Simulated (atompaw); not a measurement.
**An all-electron radial function and its pseudo partner (Am (Z = 95))**

Columns: radius, all-electron u(r) and pseudo u(r) of the 5f shell (level -5.99 eV) of americium in the configuration [Xe] 4f14 5d10 5f6 6s2 6p6 6d1 7s2 7p0; PBE, scalar-relativistic, PAW (atompaw) scheme, atompaw 4.2.0.5.

| r (bohr) | all-electron | pseudo |
| --- | --- | --- |
| 0.112 | -0.2375 | 0.0000 |
| 0.223 | -0.4814 | 0.0003 |
| 0.335 | -0.2624 | 0.0017 |
| 0.446 | 0.1354 | 0.0052 |
| 0.558 | 0.4980 | 0.0121 |
| 0.669 | 0.7470 | 0.0235 |
| 0.781 | 0.8878 | 0.0405 |
| 0.892 | 0.9439 | 0.0634 |
| 1.004 | 0.9444 | 0.0924 |
| 1.115 | 0.9111 | 0.1262 |
| 1.227 | 0.8587 | 0.1639 |
| 1.338 | 0.7975 | 0.2028 |
| 1.450 | 0.7328 | 0.2414 |
| 1.562 | 0.6686 | 0.2768 |
| 1.673 | 0.6076 | 0.3063 |
| 1.785 | 0.5499 | 0.3288 |
| 1.896 | 0.4971 | 0.3424 |
| 2.008 | 0.4485 | 0.3470 |
| 2.119 | 0.4047 | 0.3428 |
| 2.231 | 0.3648 | 0.3308 |
| 2.342 | 0.3293 | 0.3128 |
| 2.454 | 0.2971 | 0.2905 |
| 2.565 | 0.2684 | 0.2666 |
| 2.677 | 0.2426 | 0.2423 |
| 2.788 | 0.2196 | 0.2196 |
| 2.900 | 0.1989 | 0.1989 |

Task: How many radial nodes do the two functions have?

Result: The all-electron 5f function has n − l − 1 = 1; the pseudo-wave has 0, since the states of the same l below it are removed with the core.

Task: Where does each function peak?

Result: Outermost all-electron maximum near 1.00 bohr, pseudo maximum near 2.01 bohr (to the table’s step).

Task: Is the pseudo-wave norm-conserving?

Result: No, it belongs to a PAW set: the norm inside the radius is not constrained, and the difference is carried by the augmentation charge.

Run time: the atompaw run behind this needed 15 s on one thread (processor not recorded).
